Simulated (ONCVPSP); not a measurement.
## Am (Z = 95): ONCV pseudisation with LDA (Perdew-Zunger), scalar-relativistic reference atom.

ONCVPSP 4.0.1 input, shortened (lines: element, Z, core and valence counts, functional; n l f; lmax; l rc ep ncon nbas qcut; lloc lpopt rc5 dvloc0; l nproj debl; icmod fcfact rcfact), LDA (Perdew-Zunger), scalar-relativistic:

```
  Am 95.00   12    6        3      upf
    1    0    2.00
    2    0    2.00
    2    1    6.00
    3    0    2.00
    3    1    6.00
    3    2   10.00
    4    0    2.00
    4    1    6.00
    4    2   10.00
    4    3   14.00
    5    0    2.00
    5    1    6.00
    5    2   10.00
    5    3    7.00
    6    0    2.00
    6    1    6.00
    6    2    0.50
    7    0    1.50
    3
    0    1.95    0.00    5    8    7.20
    1    2.95    0.00    4    9    5.20
    2    1.10    0.00    3    8   13.00
    3    1.10    0.00    3    6    9.70
    3    5    1.10    0.00
    0    2    1.70
    1    2    2.10
    2    2    1.80
    3    0    3.90
    2    0.45    1.15
```

All-electron outer shells of the reference configuration (LDA (Perdew-Zunger), scalar-relativistic, ld1.x):

| shell | level (eV) | outermost node (bohr) | outermost maximum (bohr) |
| --- | --- | --- | --- |
| 5p | -232.52 | 0.39 | 0.67 |
| 5d | -110.96 | 0.41 | 0.75 |
| 6s | -50.79 | 0.73 | 1.26 |
| 6p | -22.77 | 0.83 | 1.52 |
| 7s | -3.99 | 1.66 | 3.39 |
| 5f | -2.43 | 0.41 | 0.96 |
| 6d | -1.24 | 1.01 | 2.48 |

(1) Does the generator finish with these settings?

Results:

(1) No. ONCVPSP 4.0.1 stopped with "ERROR pspot: first pseudo wave function has node, program will stop": the optimised pseudo-wave of the first projector has a node, so the radial equation cannot be inverted for a potential. It happened in the s channel.

Cost: the ONCVPSP run behind this lasted 0.35 s of wall time on one thread (processor not recorded).
